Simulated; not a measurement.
Species: the rhenium ion Re2+. Configuration: [Kr] 4d10 4f14 5s2 5p5.5 5d5 6p0.5 (fractional occupations, a model configuration).

Method: scalar-relativistic Kohn-Sham, BLYP, spin-polarised, spherical densities, finite nucleus; open shells are filled with parallel spins first (spin-orbit coupling, left out, can overturn this in heavy ions); Fermi nuclear charge, rms radius 5.3698 fm; computed with a radial shooting solver on a logarithmic mesh with Libxc functionals.

Energy parts (Ry):
| part | energy |
|---|---|
| total | -33377.3937 |
| kinetic | 36871.5164 |
| electron-nucleus | -82502.5635 |
| Hartree | 12915.3995 |
| exchange-correlation | -661.7461 |

Orbitals (lengths in bohr, moments of r in powers of bohr; <r^-3> diverges for s and p1/2):
orbital  occ.  eigenvalue (Ry)  <r^-3>       <r^4>      <r>
1s up       1        -5267.215       -   5.458e-07  0.01804
1s down     1        -5267.210       -   5.458e-07  0.01804
2s up       1        -914.5218       -  0.00008167  0.07622
2s down     1        -914.4992       -  0.00008167  0.07622
2p up       3        -798.5178   20810  0.00006451  0.06834
2p down     3        -798.4978   20810  0.00006451  0.06834
3s up       1        -212.8353       -    0.002992   0.1975
3s down     1        -212.8262       -    0.002992   0.1975
3p up       3        -178.6157    4664    0.003231   0.1979
3p down     3        -178.6053    4664    0.003230   0.1979
3d up       5        -139.7579   595.5    0.002493   0.1792
3d down     5        -139.7411   595.5    0.002493   0.1792
4s up       1        -45.56208       -     0.06962   0.4406
4s down     1        -45.53728       -     0.06960   0.4406
4p up       3        -34.33320    1091     0.09290   0.4686
4p down     3        -34.30939    1091     0.09275   0.4686
4d up       5        -20.23157   119.7      0.1352   0.5001
4d down     5        -20.20342   119.8      0.1343   0.4998
5s up       1         -7.78410       -       2.120    1.036
5s down     1         -7.58701       -       2.069    1.029
5p up       3         -4.97368   164.0       4.051    1.202
5p down   2.5         -4.73594   168.3       4.011    1.195
4f up       7         -4.58461   20.92      0.4052   0.5817
4f down     7         -4.53438   21.11      0.3819   0.5767
5d up       5         -1.81934   9.536       20.37    1.718
5d down     0         -1.57457   9.220       24.18    1.768
6p up     0.5         -1.08487   20.39       209.4    3.255

The highest occupied level is 6p up at -14.760 eV. The configuration is held as typed, so some empty levels lie below it. Summed over all electrons, <r^2> = 45.91 bohr^2, which gives a Langevin (diamagnetic) susceptibility term of -36.4 x 10^-6 cm^3/mol. The density falls to 0.001 e/bohr^3 at r = 3.97 bohr. Spin moment in Bohr magnetons: 6.

The calculation behind this took 0.31 s of wall time on one thread (processor not recorded).
